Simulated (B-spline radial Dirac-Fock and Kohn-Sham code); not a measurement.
Magnetic form factor of the 5f shell of No⁵⁺

System: No⁵⁺, [Rn] 5f11.

Model: relativistic Hartree-Fock (Dirac-Fock) wave functions, averaged over the configuration. Program: a radial B-spline solver. ⟨j_K⟩ is the integral of the 5f radial density with the spherical Bessel function j_K(4πsr), s = sin θ/λ.

Hund's rules give S = 3/2, L = 6, J = 15/2 for 5f11, so g = 1.200, and the dipole approximation is F = ⟨j0⟩ + C₂⟨j2⟩ with C₂ = (2 − g)/g = 0.667.

```
s (Å⁻¹)     ⟨j0⟩     ⟨j2⟩    ⟨j4⟩    ⟨j6⟩  F (dipole)
      0   1.0000   0.0000  0.0000  0.0000      1.0000
   0.05   0.9810   0.0076  0.0000  0.0000      0.9860
    0.1   0.9262   0.0290  0.0004  0.0000      0.9456
   0.15   0.8420   0.0608  0.0018  0.0000      0.8825
    0.2   0.7373   0.0980  0.0050  0.0002      0.8026
   0.25   0.6219   0.1356  0.0108  0.0006      0.7122
    0.3   0.5050   0.1691  0.0194  0.0015      0.6177
   0.35   0.3941   0.1955  0.0304  0.0032      0.5245
    0.4   0.2944   0.2131  0.0431  0.0058      0.4365
   0.45   0.2089   0.2216  0.0567  0.0095      0.3566
    0.5   0.1386   0.2216  0.0702  0.0141      0.2864
    0.6   0.0419   0.2015  0.0935  0.0257      0.1762
    0.7  -0.0069   0.1650  0.1086  0.0387      0.1030
    0.8  -0.0232   0.1233  0.1141  0.0511      0.0590
    0.9  -0.0207   0.0841  0.1110  0.0611      0.0354
      1  -0.0095   0.0516  0.1015  0.0679      0.0249
    1.1   0.0037   0.0272  0.0880  0.0711      0.0219
    1.2   0.0155   0.0107  0.0727  0.0710      0.0226
    1.4   0.0292  -0.0039  0.0432  0.0631      0.0266
    1.6   0.0306  -0.0035  0.0206  0.0495      0.0283
```

Radial moments of the shell: ⟨r²⟩ = 1.043, ⟨r⁴⟩ = 1.936, ⟨r⁶⟩ = 5.984 in powers of bohr.

Values without a named source are computed, but for edge energies of neutral atoms, which are taken from tables.
